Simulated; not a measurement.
Ligand-field states of Ni(3-Meacac)2 (C₁₂H₁₈NiO₄) at its PBE-D4/def2-SVP geometry (relaxed as a triplet).

| atom | x (Å) | y (Å) | z (Å) |
| --- | --- | --- | --- |
| Ni1 | -0.024 | -0.026 | 0.040 |
| O2 | -0.402 | 0.840 | 1.696 |
| C3 | 0.396 | 1.510 | 2.447 |
| C4 | -0.254 | 2.067 | 3.701 |
| C5 | 1.775 | 1.738 | 2.177 |
| C6 | 2.631 | 2.544 | 3.130 |
| C7 | 2.389 | 1.207 | 1.004 |
| C8 | 3.862 | 1.463 | 0.759 |
| O9 | 1.805 | 0.512 | 0.098 |
| H10 | 0.236 | 1.685 | 4.620 |
| H11 | -0.194 | 3.174 | 3.733 |
| H12 | -1.317 | 1.765 | 3.709 |
| H13 | 3.096 | 3.423 | 2.635 |
| H14 | 3.467 | 1.945 | 3.553 |
| H15 | 2.052 | 2.931 | 3.987 |
| H16 | 4.165 | 0.969 | -0.182 |
| H17 | 4.483 | 1.075 | 1.593 |
| H18 | 4.075 | 2.550 | 0.686 |
| O19 | -0.397 | -1.878 | -0.211 |
| C20 | -1.105 | -2.433 | -1.127 |
| C21 | -1.179 | -3.946 | -1.023 |
| C22 | -1.780 | -1.739 | -2.171 |
| C23 | -2.593 | -2.490 | -3.205 |
| C24 | -1.712 | -0.318 | -2.270 |
| C25 | -2.449 | 0.382 | -3.393 |
| O26 | -1.067 | 0.460 | -1.481 |
| H27 | -2.223 | -4.296 | -0.892 |
| H28 | -0.780 | -4.438 | -1.934 |
| H29 | -0.581 | -4.267 | -0.152 |
| H30 | -2.215 | -2.325 | -4.237 |
| H31 | -3.659 | -2.177 | -3.209 |
| H32 | -2.582 | -3.581 | -3.033 |
| H33 | -2.283 | 1.471 | -3.312 |
| H34 | -3.538 | 0.173 | -3.351 |
| H35 | -2.099 | 0.031 | -4.386 |

CASSCF(8,5) on the Ni 3d shell in def2-SVP, averaged with equal weights over 10 triplets and 15 singlets, then SC-NEVPT2; no spin–orbit coupling. The space holds no ligand orbitals and no second d shell, so covalent complexes are described poorly.

Problem. Estimate the states' energies above the lowest.

Solution. 
```
     state  CASSCF (cm⁻¹)  NEVPT2 (cm⁻¹)
 triplet 1              0              0
 triplet 2           3300           4713
 triplet 3           3479           4933
 triplet 4           4510           6111
 triplet 5           4790           6442
 triplet 6           8238          11208
 triplet 7           9692          12916
 triplet 8          22252          21160
 triplet 9          22558          21517
triplet 10          27504          28029
 singlet 1          17100          15418
 singlet 2          17278          15636
 singlet 3          19716          19383
 singlet 4          19740          19414
 singlet 5          21821          21490
 singlet 6          27419          26926
 singlet 7          27700          27245
 singlet 8          28565          28635
 singlet 9          28806          28678
singlet 10          28890          28597
singlet 11          29518          30119
singlet 12          30840          31785
singlet 13          34656          36107
singlet 14          34735          36187
singlet 15          66139          61249
```
The lowest NEVPT2 state is a triplet. Hardware: 2 threads of AMD EPYC 7R13 on a shared host and a share (18 GiB) of an NVIDIA H100 80GB HBM3. Wall time 11 min, peak host memory 3.2 GiB.
